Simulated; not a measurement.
Reactions of CH7ClSiSn, SMILES `[CH3][SnH]([SiH3])[Cl]`.

Program: an electronic-structure code. Geometries: PBE0-D4/def2-TZVP. ΔE: electronic, gas phase. CBS: MP2 limit from def2 TZ/QZ plus the TZ coupled-cluster correction, frozen cores. This one scheme is used for every species. Functionals use def2-TZVPP. B3LYP here is the variant with VWN-RPA as its local correlation; programs differ in this. Triplets are unrestricted, without spin–orbit coupling. Elements past krypton have def2 core potentials. For Sn outer-core shells are correlated without core-valence functions, which leaves a few kJ/mol of doubt a bond. One conformer a species, not always the lowest.

| reaction | CCSD(T)/CBS(def2) (eV) |
| --- | --- |
| `[CH3][SnH]([SiH3])[Cl]` + HCl → `[SiH3][SnH]([Cl])[Cl]` + CH₄ | -1.13 |
| `[CH3][SnH]([SiH3])[Cl]` + `S[SiH2]Cl` → `[SiH3]S[SiH2]Cl` + `[CH3][SnH2][Cl]` | -0.32 |
| `[CH3][SnH]([SiH3])[Cl]` + H₂ → `[CH3][SnH2][SiH3]` + HCl | ? |
| `[CH3][SnH]([SiH3])[Cl]` + BH₃ → `[BH2][SnH]([CH3])[SiH3]` + HCl | ? |
| `[CH3][SnH]([SiH3])[Cl]` → `[CH2]` (triplet) + `[SiH3][SnH2][Cl]` | 4.91 |
| `[CH3][SnH]([SiH3])[Cl]` + `C=C[SiH](C)O` → `C=C[SiH](C)O[SiH3]` + `[CH3][SnH2][Cl]` | -0.78 |
| `[CH3][SnH]([SiH3])[Cl]` + NH₃ → `[CH3][SnH]([NH2])[Cl]` + SiH₄ | 0.30 |
| `[CH3][SnH]([SiH3])[Cl]` + `NC(O)(O)F` → `OC(O)(F)N[SiH3]` + `[CH3][SnH2][Cl]` | -0.09 |
| `[CH3][SnH]([SiH3])[Cl]` + `[AlH3]` → `[CH3][SnH]([AlH2])[SiH3]` + HCl | 0.56 |
| `[CH3][SnH]([SiH3])[Cl]` + `C#C` → `C#[C][SnH]([CH3])[Cl]` + SiH₄ | ? |

**Question.** Fill in the missing values. (Best estimate.)

**Answer.** The program gave: `[CH3][SnH]([SiH3])[Cl]` + H₂ → `[CH3][SnH2][SiH3]` + HCl: +0.89 eV; `[CH3][SnH]([SiH3])[Cl]` + BH₃ → `[BH2][SnH]([CH3])[SiH3]` + HCl: +1.10 eV; `[CH3][SnH]([SiH3])[Cl]` + `C#C` → `C#[C][SnH]([CH3])[Cl]` + SiH₄: +0.08 eV.

Largest T1 diagnostic: 0.013, for `C#C`.

Wall-clock times of runs on species here (2 to 16 atoms): PBE0-D4/def2-TZVPP single point (24 runs), 0.05 to 8 s each on 2 to 4 threads, plus one NVIDIA H100 GPU for one of the runs; PBE0-D4/def2-TZVP vibrational analysis (21 runs), 0.15 s to 7.6 min each on 2 to 4 threads, plus one NVIDIA H100 GPU for one of the runs. They ran on various AMD EPYC, Arm Neoverse and Intel Xeon processors (where recorded). Some hosts and some GPUs were shared, so the times are rough. The program was a development build.
